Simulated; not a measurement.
These are LC-ωPBE/cc-pVTZ // PBE0-D3(BJ)/def2-TZVP in values and carry that method's errors.

Input:
```yaml
crystal:
  periodic: [false, false, false]
  atoms:
    - { symbol: C, position_ang: [2.522697, -0.108193, -0.166093] }
    - { symbol: C, position_ang: [1.318762, -0.097458, -0.18619] }
    - { symbol: C, position_ang: [-0.067645, -0.067653, -0.167001] }
    - { symbol: C, position_ang: [-1.222694, -0.275328, -0.716022] }
    - { symbol: C, position_ang: [-1.276195, 0.291709, 0.659885] }
    - { symbol: H, position_ang: [3.586778, -0.121616, -0.157826] }
    - { symbol: H, position_ang: [-1.787572, -0.616455, -1.566658] }
    - { symbol: H, position_ang: [-1.523689, 1.343687, 0.801746] }
    - { symbol: H, position_ang: [-1.550444, -0.348693, 1.49816] }
basis:
  gaussian: { orbitals: cc-pVTZ }
hamiltonian:
  xc: lc_wpbe
```

Output:

```
Functional definition: LC-wPBE
1060 factors; their error is unknown
334 factors; integrals over basis functions are off by at most 6.5e-5 eV
mean field evaluation 1: about -5240.3088 eV, gradient 3.6e1 eV
mean field evaluation 2: about -5242.5020 eV, gradient 1.9e1 eV
mean field evaluation 4: about -5243.2472 eV, gradient 2.3e0 eV
mean field evaluation 8: about -5243.2654 eV, gradient 2.8e-2 eV
mean field evaluation 16: about -5243.2444 eV, gradient 1.6e-4 eV
mean field -5243.24443421 eV, -192.6856789584 hartree, gradient 4.1e-5 eV, S^2 0.000000; 0 other end points of the search recorded, 0 dependent functions left out
reference -5243.24443421 eV, -192.6856789586 hartree; 17, 17 occupied and 189, 189 virtual orbitals, 1060 factors
Total energy: -5243.24443421 eV, -192.6856789586 hartree
```
